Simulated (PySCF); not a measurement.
(3S)-3-methyloxolane (C₅H₁₀O), SMILES C[C@H]1CCOC1.

Geometry: r2SCAN-D4/def2-SVP. One conformer was computed; it need not be the lowest.

Two levels are set side by side: TDA-PBE/def2-SVPD (PySCF) and TDA-CAM-B3LYP/def2-SVPD (PySCF). Vertical, same geometry. The lowest singlet is HOMO→LUMO 100 % with PBE and HOMO→LUMO 63 %, HOMO→LUMO+1 25 % with the other functional; states are paired by order. Differences are taken from unrounded values.

```csv
quantity,TDA-CAM-B3LYP,TDA-PBE,TDA-PBE minus TDA-CAM-B3LYP
lowest singlet excitation (eV),6.95,5.53,-1.42
lowest triplet excitation (TDA) (eV),6.82,5.47,-1.35
```

A lower first singlet is the usual sign of a functional without exact exchange. Differences between two approximate levels are no errors against the true value.

Rough cost on one machine, each run with all the roots and properties that it gave: TDA-CAM-B3LYP against TDA-PBE about 4 times.
